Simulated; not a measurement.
A set of 12 reactions (isomerisation), with CCSD(T)/CBS values in kJ/mol:

```tsv
reaction	ΔE
`CBC[SiH2]O` → `BCC(O)[SiH3]`	269.3
`C#CCOCC` → `C=C(C)C(C)=O`	-181.2
`C/C=C/C=O` → `C1=CCOC1`	33.6
`C/C=C/C=O` → `C=CC(=C)O`	30.7
`CC=C([SiH3])[SiH3]` → `C1C[SiH2][SiH2]C1`	-81.1
`C=C1CC1F` → `FC1=CCC1`	-64.8
`Cc1ccc(O)cc1` → `Cc1ccccc1O`	-5.1
`C=C1CC1F` → `CC1=C(F)C1`	54.0
`C=C(F)/C(F)=C/F` → `FCC#CC(F)F`	46.9
`N/C(O)=C\O` → `C=NC(O)O`	-7.0
`Cc1ccc(O)cc1` → `COc1ccccc1`	51.5
`Cc1ccc(O)cc1` → `Cc1cccc(O)c1`	-2.5
```

Gas-phase electronic energies from the program, PBE0-D4/def2-TZVP geometries. CCSD(T)/CBS is the MP2 limit (def2-TZVPP, def2-QZVPP) plus CCSD(T) − MP2 in def2-TZVPP, frozen cores. Double bonds are as drawn, so ΔE can hold a change between cis and trans. DFT in def2-TZVPP. B3LYP here is the variant with VWN-RPA as its local correlation; programs differ in this. One conformer a species, not always the lowest.

(1) Give the mean, mean absolute and largest difference (level minus CCSD(T)/CBS, kJ/mol) for: PBE-D4, r2SCAN-D4, PBE0-D4, B3LYP-D4, ωB97X-V, ωB97M-V, B2PLYP, PBE0, MP2/def2-TZVPP, CCSD/def2-TZVPP, CCSD(T)/def2-TZVPP, HF/def2-QZVPP, HF/CBS(def2), MP2/CBS(def2). (Best estimate.)

The largest T1 diagnostic in the set is 0.014, for `C/C=C/C=O` (customary mark 0.02).

CCSD(T)/CBS is a level of theory with its own doubt, and the functionals carry their triple-zeta basis error, so these figures describe this set and don't rank the functionals.

Answers

(1) The program gave:
| level | mean | mean absolute | largest |
| --- | --- | --- | --- |
| PBE-D4 | 0.9 | 8.8 | 22.0 |
| r2SCAN-D4 | 2.6 | 6.9 | 21.9 |
| PBE0-D4 | -0.9 | 7.2 | -20.8 |
| B3LYP-D4 | 3.9 | 7.2 | 15.6 |
| ωB97X-V | -1.3 | 4.9 | 10.4 |
| ωB97M-V | 0.8 | 2.4 | 6.3 |
| B2PLYP | 2.9 | 4.4 | 14.7 |
| PBE0 | -0.3 | 6.6 | -19.3 |
| MP2/def2-TZVPP | -0.8 | 4.4 | -16.1 |
| CCSD/def2-TZVPP | -0.3 | 2.3 | -5.5 |
| CCSD(T)/def2-TZVPP | -0.5 | 2.1 | -5.1 |
| HF/def2-QZVPP | 3.9 | 9.9 | 32.5 |
| HF/CBS(def2) | 3.9 | 9.9 | 32.7 |
| MP2/CBS(def2) | -0.3 | 4.8 | -14.6 |

Wall times of runs on species here (10 to 16 atoms): PBE-D4/def2-TZVPP single point (20 runs), 1.4 to 10 s each on 2 to 4 threads, plus one NVIDIA H100 GPU for 4 of the runs; PBE0-D4/def2-TZVP vibrational analysis (15 runs), 68 s to 5 min each on 2 to 4 threads, plus one NVIDIA H100 GPU for 4 of the runs. They ran on various AMD EPYC, Arm Neoverse and Intel Xeon processors (where recorded). Some hosts and some GPUs were shared with other jobs. The program was a development build.
